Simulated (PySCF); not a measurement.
## MP2, SCS-MP2 and SOS-MP2 from spin components

System: H2AlO2 (SMILES [OH][Al+][OH]), charge +1, singlet, geometry from GFN2-xTB (such geometries of metal compounds can be far from the true shape). Level: MP2/STO-3G in PySCF. Sums are taken with unrounded values, so a last digit can differ.

PySCF was given this input:
```python
from pyscf import gto, scf, mp

mol = gto.M(
    atom='''
Al    0.00132080    0.02336884    0.00560416
O     1.23746324    0.11111106   -1.01695056
H     1.88158776    0.60380242   -1.53726831
O    -1.24415863   -0.22957239    0.98854196
H    -1.84519501    0.04009327    1.69168308
''',
    basis='sto-3g',
    charge=1,
    verbose=4,
)

mf = scf.RHF(mol)
mf.kernel()

pt = mp.MP2(mf, frozen=7)
pt.kernel()
print('E(MP2) = %.10f' % pt.e_tot)
```

It gave an SCF energy of -387.714199 Eh, a same-spin correlation energy of -0.021096 Eh and an opposite-spin one of -0.080702 Eh.

### Question
Work out the MP2, SCS-MP2 (6/5 and 1/3) and SOS-MP2 (1.3 and 0) correlation and total energies.

### Answer
MP2: -0.080702 + (-0.021096) = -0.101798 Eh, total -387.815997 Eh, as the program printed. SCS-MP2: 1.2 × (-0.080702) + (-0.021096)/3 = -0.103874 Eh, total -387.818073 Eh. SOS-MP2: 1.3 × (-0.080702) = -0.104912 Eh, total -387.819111 Eh. Opposite spins carry 79 % of the MP2 correlation; same-spin pairs are already kept apart by exchange.
